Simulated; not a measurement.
Values are calculated unless marked as measured or tabulated.
Correlation energies from several functionals, in hartree. Species: Ra [Rn] 7s2; Ra [Rn] 7s2; Co4+ [Ar] 3d5. Code: a radial shooting solver on a logarithmic mesh with Libxc functionals. Model: non-relativistic Kohn-Sham, PBE, spin-polarised, spherical densities, point nucleus. Every spin shell is full or empty, so the densities are truly spherical. Functionals are evaluated on that one density, not self-consistently.

| functional | Ra | Ra | Co4+ |
|---|---|---|---|
| PW92 | -9.1827 | -9.1827 | -2.0648 |
| VWN5 | -9.2186 | -9.2186 | -2.0752 |
| Wigner | -4.7333 | -4.7333 | -1.1432 |
| Chachiyo | -9.0854 | -9.0854 | -2.0254 |
| PBEsol | -6.0715 | -6.0715 | -1.2005 |
| LYP | -4.7557 | -4.7557 | -1.0681 |
| P86 | -6.1086 | -6.1086 | -1.1840 |
| PW91 | -5.8198 | -5.8198 | -1.1431 |
| AM05 | -8.6623 | -8.6623 | -1.8978 |
| OP (B88) | -4.6606 | -4.6606 | -1.0374 |
| TPSS | -5.4257 | -5.4257 | -1.0478 |
| revTPSS | -5.4736 | -5.4736 | -1.0641 |
| r2SCAN | -5.4885 | -5.4885 | -1.0409 |
| B95 | -6.7584 | -6.7584 | -1.2570 |

Cost: 3 timed runs behind this took 0.22 to 0.45 s of wall time each, on one thread (processor not recorded).
